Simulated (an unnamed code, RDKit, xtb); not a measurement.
Molecule: silylphosphine, sum formula SiPH5, charge 0, multiplicity 1. SMILES: [SiH3]P

Atoms: Si1, P2, H3, H4, H5, H6, H7. Bonds: Si1-P2, Si1-H3, Si1-H4, Si1-H5, P2-H6, P2-H7.

Optimised bond lengths (Å) and angles (degrees) at several levels: GFN-FF with xtb; UFF with RDKit; HF/def2-TZVP with the unnamed code; PBE/def2-TZVP with the unnamed code; PBE0/def2-TZVP with the unnamed code.

```csv
coordinate,GFN-FF,UFF,HF/def2-TZVP,PBE/def2-TZVP,PBE0/def2-TZVP
Si1-P2,2.253,2.208,2.270,2.271,2.256
Si1-H3,1.457,1.470,1.476,1.495,1.486
Si1-H5,1.461,1.470,1.475,1.496,1.487
P2-H6,1.380,1.453,1.407,1.432,1.421
P2-Si1-H3,115.7,109.4,108.1,108.0,108.1
P2-Si1-H5,119.1,109.4,113.2,114.4,113.9
```
